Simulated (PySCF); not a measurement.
Field gradients from PBE0/pcSseg-1 densities (PySCF, non-relativistic) at GFN2-xTB geometries, isolated species, one conformer each; χzz is the principal value of largest magnitude, with Q(17O) = −0.0256 b, Q(35Cl) = −0.0817 b. GFN2-xTB bond lengths can be off by several hundredths of an ångström, more for odd bonds, and the gradients follow them. The small basis limits the accuracy of the gradients.

(1) These 17O couplings (χzz in MHz, η) are listed in rising order: (-9.714, 0.36); (9.025, 0.21); (10.93, 0.57); (11.91, 0.48); (12.43, 0.55). Assign them to: O9 (ketone oxygen) in `[CH2:1]=[C:2]([Cl:3])[C@@H:4]1[O:5][C@H:6]([CH3:7])[C:8]1=[O:9]`; the ketone oxygen of `CC(=O)C(CN)CN`; O7 (silyl ether oxygen) in `[CH3:1][CH2:2][O:3][C@H:4]([CH2:5][Cl:6])[O:7][SiH3:8]`; O6 (carbonyl oxygen) in `[CH2:1]=[CH:2]/[C:3](=[CH:4]/[C:5](=[O:6])[Cl:7])[O:8][CH3:9]`; the aldehyde oxygen of `O=Cc1nncs1`.

(2) These 35Cl couplings (χzz in MHz, η) are listed in rising order: (-82.10, 0.02); (-76.78, 0.04); (-61.97, 0.27). Assign them to: the chlorine of a CCl3 group of `FC1=CC[C@H](C(Cl)(Cl)Cl)C1`; the alkyl chlorine of `CCO[C@H](CCl)O[SiH3]`; the chlorine bonded to C of `C=C/C(=C/C(=O)Cl)OC`.

Answers

(1) -9.714 MHz, η 0.36: O7 (silyl ether oxygen) in `[CH3:1][CH2:2][O:3][C@H:4]([CH2:5][Cl:6])[O:7][SiH3:8]`; 9.025 MHz, η 0.21: O6 (carbonyl oxygen) in `[CH2:1]=[CH:2]/[C:3](=[CH:4]/[C:5](=[O:6])[Cl:7])[O:8][CH3:9]`; 10.93 MHz, η 0.57: O9 (ketone oxygen) in `[CH2:1]=[C:2]([Cl:3])[C@@H:4]1[O:5][C@H:6]([CH3:7])[C:8]1=[O:9]`; 11.91 MHz, η 0.48: the ketone oxygen of `CC(=O)C(CN)CN`; 12.43 MHz, η 0.55: the aldehyde oxygen of `O=Cc1nncs1`.

(2) -82.10 MHz, η 0.02: the chlorine of a CCl3 group of `FC1=CC[C@H](C(Cl)(Cl)Cl)C1`; -76.78 MHz, η 0.04: the alkyl chlorine of `CCO[C@H](CCl)O[SiH3]`; -61.97 MHz, η 0.27: the chlorine bonded to C of `C=C/C(=C/C(=O)Cl)OC`.

All sites together:

| nucleus | site | Vzz (au) | η | χzz (MHz) |
| --- | --- | --- | --- | --- |
| 17O | O9 (ketone oxygen) in [CH2:1]=[C:2]([Cl:3])[C@@H:4]1[O:5][C@H:6]([CH3:7])[C:8]1=[O:9] | -1.817 | 0.57 | 10.93 |
| 17O | the ketone oxygen of CC(=O)C(CN)CN | -1.980 | 0.48 | 11.91 |
| 17O | O7 (silyl ether oxygen) in [CH3:1][CH2:2][O:3][C@H:4]([CH2:5][Cl:6])[O:7][SiH3:8] | 1.615 | 0.36 | -9.714 |
| 17O | O6 (carbonyl oxygen) in [CH2:1]=[CH:2]/[C:3](=[CH:4]/[C:5](=[O:6])[Cl:7])[O:8][CH3:9] | -1.500 | 0.21 | 9.025 |
| 17O | the aldehyde oxygen of O=Cc1nncs1 | -2.066 | 0.55 | 12.43 |
| 35Cl | the chlorine of a CCl3 group of FC1=CC[C@H](C(Cl)(Cl)Cl)C1 | 4.277 | 0.02 | -82.10 |
| 35Cl | the alkyl chlorine of CCO[C@H](CCl)O[SiH3] | 3.999 | 0.04 | -76.78 |
| 35Cl | the chlorine bonded to C of C=C/C(=C/C(=O)Cl)OC | 3.228 | 0.27 | -61.97 |

Cost: 6 timed runs behind this (PBE0/pcSseg-1 NMR shielding; inputs of 9 to 20 atoms) took 36 s to 3.7 min of wall time each (median 61 s), on one thread of Arm Neoverse V2 or Intel Xeon at 2.5 GHz (where recorded). Some hosts were shared with other jobs.
